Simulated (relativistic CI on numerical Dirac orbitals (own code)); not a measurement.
**Inner-shell lines of Rg90+**

These numbers are calculated, not measured: Dirac-Coulomb-Breit CI, separate exchange-only KLI orbitals for each configuration, model QED, valence Slater integrals scaled by 0.9 (own radial code, finite nucleus).

Configurations in the expansion (outside the closed core 1s2 2s2 3s2 3p6): 2p6.3d3, 2p5.3d4, 2p5.3d3.4s. Levels of other configurations are missing.

The table holds the strongest lines. The upper levels have an inner-shell vacancy. Auger decay, open to those above the ionisation limit, is not computed, and radiative decays to configurations outside the model are missing too. Absolute energies can be off by a few tenths of a per cent, and at this charge the scaling can make term splittings too narrow, so close lines can change order. LS names give the leading component, which can be well under half, for lower levels too. Brackets number the levels in order of energy.

```tsv
λ (Å)	Upper	Lower	A (s⁻¹)	gA (s⁻¹)
0.580859	2p5.3d4 2F°_5/2 [34]	2p6.3d3 2D_3/2 [1]	1.21e+16	7.26e+16
0.580768	2p5.3d4 2D°_3/2 [35]	2p6.3d3 2D_3/2 [1]	1.31e+16	5.26e+16
0.580732	2p5.3d4 2F°_5/2 [125]	2p6.3d3 2D_3/2 [16]	7.77e+15	4.66e+16
0.580693	2p5.3d4 4F°_9/2 [130]	2p6.3d3 4F_9/2 [17]	8.09e+15	8.09e+16
0.580678	2p5.3d4 2D°_3/2 [126]	2p6.3d3 2D_3/2 [16]	1.03e+16	4.11e+16
0.580671	2p5.3d4 2G°_9/2 [115]	2p6.3d3 2F_7/2 [14]	4.29e+15	4.29e+16
0.580578	2p5.3d4 2G°_7/2 [71]	2p6.3d3 2G_7/2 [5]	1.15e+16	9.22e+16
0.580544	2p5.3d4 2D°_5/2 [82]	2p6.3d3 2D_5/2 [7]	1.44e+16	8.66e+16
0.580543	2p5.3d4 2G°_9/2 [69]	2p6.3d3 2H_9/2 [4]	3.90e+15	3.90e+16
0.580538	2p5.3d4 2G°_7/2 [70]	2p6.3d3 2H_9/2 [4]	1.05e+16	8.40e+16
0.580519	2p5.3d4 2H°_11/2 [110]	2p6.3d3 2H_11/2 [10]	1.04e+16	1.25e+17
0.580503	2p5.3d4 2F°_5/2 [75]	2p6.3d3 2G_7/2 [5]	1.17e+16	7.00e+16
0.580435	2p5.3d4 2D°_5/2 [134]	2p6.3d3 2D_5/2 [19]	8.11e+15	4.87e+16
0.580415	2p5.3d4 2G°_9/2 [107]	2p6.3d3 4F_9/2 [9]	1.00e+16	1.00e+17
0.580412	2p5.3d4 2H°_9/2 [74]	2p6.3d3 2H_9/2 [4]	9.03e+15	9.03e+16
0.580319	2p5.3d4 4D°_5/2 [106]	2p6.3d3 4F_7/2 [8]	9.09e+15	5.45e+16
0.58031	2p5.3d4 4G°_5/2 [68]	2p6.3d3 4F_5/2 [2]	7.29e+15	4.38e+16
0.580306	2p5.3d4 2P°_3/2 [83]	2p6.3d3 2D_5/2 [7]	1.15e+16	4.59e+16
0.580228	2p5.3d4 4P°_5/2 [117]	2p6.3d3 4P_5/2 [12]	8.40e+15	5.04e+16
0.580131	2p5.3d4 2P°_3/2 [136]	2p6.3d3 2D_5/2 [19]	1.03e+16	4.10e+16
0.580013	2p5.3d4 2F°_5/2 [124]	2p6.3d3 2F_7/2 [14]	1.01e+16	6.05e+16
0.579992	2p5.3d4 2G°_9/2 [119]	2p6.3d3 2H_11/2 [10]	1.18e+16	1.18e+17
0.579719	2p5.3d4 2F°_7/2 [133]	2p6.3d3 4F_9/2 [17]	1.36e+16	1.09e+17
0.39884	2p5.3d4 2D°_5/2 [284]	2p6.3d3 2D_5/2 [7]	7.59e+15	4.55e+16
0.398667	2p5.3d4 2H°_9/2 [279]	2p6.3d3 2H_9/2 [4]	5.74e+15	5.74e+16
0.398589	2p5.3d4 2G°_7/2 [280]	2p6.3d3 2G_7/2 [5]	5.16e+15	4.13e+16
0.398412	2p5.3d4 2H°_11/2 [298]	2p6.3d3 2H_11/2 [10]	1.00e+16	1.20e+17
0.398346	2p5.3d4 2F°_7/2 [283]	2p6.3d3 2H_9/2 [4]	1.04e+16	8.35e+16
0.398276	2p5.3d4 2G°_7/2 [297]	2p6.3d3 4F_9/2 [9]	7.60e+15	6.08e+16
0.398267	2p5.3d4 2H°_11/2 [298]	2p6.3d3 4F_9/2 [9]	4.03e+15	4.84e+16
0.398192	2p5.3d4 4F°_9/2 [319]	2p6.3d3 4F_9/2 [17]	8.15e+15	8.15e+16
0.398168	2p5.3d4 2H°_11/2 [320]	2p6.3d3 4F_9/2 [17]	9.26e+15	1.11e+17
0.398111	2p5.3d4 2F°_7/2 [331]	2p6.3d3 2D_5/2 [19]	8.52e+15	6.82e+16
0.398079	2p5.3d4 2D°_5/2 [332]	2p6.3d3 2D_5/2 [19]	7.91e+15	4.75e+16
0.397983	2p5.3d4 2G°_9/2 [305]	2p6.3d3 2H_11/2 [10]	5.52e+15	5.52e+16
```

Run time: the run behind this took 0.74 s of wall time on one thread (processor not recorded).
